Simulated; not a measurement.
# Worked example: the barrier

An elementary step of CH7AlFN, closed shell (CH₄AlF ([CH3][AlH][F]) + NH₃ → CH₅AlFN ([CH3][Al]([NH2])[F]) + H₂; bonds formed: H2–H5; dative contacts that become bonds: Al1–N6; bonds broken: Al1–H2, H5–N6). “Start” is the structure reached by relaxing down from the saddle towards the reactants; PBE0-D4/def2-TZVP structures. The saddle:

```csv
atom,x (Å),y (Å),z (Å)
Al1,-0.5984,-0.0832,-0.1452
H2,-0.8209,1.5197,0.6650
C3,0.6889,0.0397,-1.5876
F4,-2.1251,-0.6959,-0.3564
H5,-0.4194,0.8881,1.3486
N6,0.0112,-0.4130,1.6099
H7,0.2808,0.5815,-2.4454
H8,1.6010,0.5576,-1.2760
H9,0.9794,-0.9546,-1.9422
H10,-0.5803,-0.8894,2.2776
H11,0.9827,-0.5506,1.8516
```

Basis: def2-TZVPP and def2-QZVPP; cores frozen in the correlated methods.

Energies in eV:

| quantity | saddle | start |
| --- | --- | --- |
| Hartree–Fock, triple zeta (X = 3) | -11915.80505 | -11917.65920 |
| Hartree–Fock, quadruple zeta (X = 4) | -11916.28633 | -11918.12942 |
| MP2 correlation, X = 3 | -20.97878 | -20.48842 |
| MP2 correlation, X = 4 | -22.59515 | -22.09485 |
| CCSD(T) correlation, X = 3 | -22.56729 | -22.14039 |

Problem. Work out the barrier at the basis limit: extrapolate Hartree–Fock as E(X) = E∞ + A exp(−7.88 √X) and the MP2 correlation as E(X) = E∞ + B X^−2.97 (the exponents that Neese and Valeev fitted for def2-TZVPP and QZVPP), then add CCSD(T) − MP2 in triple zeta.

Solution. Each step is linear, so take the differences first (saddle − start): Hartree–Fock 1.85415 (X = 3) and 1.84309 (X = 4); MP2 correlation -0.49036 and -0.50030; CCSD(T) correlation -0.42690.
Two points give E∞ = E(4) + w [E(4) − E(3)], with w = 1/(exp(7.88 (2 − √3)) − 1) = 0.1377 for Hartree–Fock and w = 1/((4/3)^2.97 − 1) = 0.7407 for the correlation.
Hartree–Fock: 1.84309 + 0.1377 × (-0.01106) = 1.8416 eV.
MP2 correlation: -0.50030 + 0.7407 × (-0.00994) = -0.5077 eV.
CCSD(T) − MP2: -0.42690 − (-0.49036) = 0.0635 eV.
Sum: 1.8416 + (-0.5077) + 0.0635 = 1.3974 eV, or 32.22 kcal/mol. Plain CCSD(T) in triple zeta gives 1.4272 eV, so the larger basis shifts the result by -0.0298 eV.

T1 diagnostic: at most 0.012.

The step is the kind of exchange with an N–H group that builds nitride films in atomic layer and chemical vapour deposition.

Labels in which every atom is bracketed show which atoms are joined, not bond orders.

For scale, one of the runs: CCSD(T)/def2-TZVPP, 233 basis functions, launched by `dft run in.yaml --threads 4 --pin off --events-out ev --progress --plain --max-ram 9574MiB`. The run took 69 s on 4 CPU threads of an Intel Xeon (shared host), with 4.2 GiB of host memory at its peak.
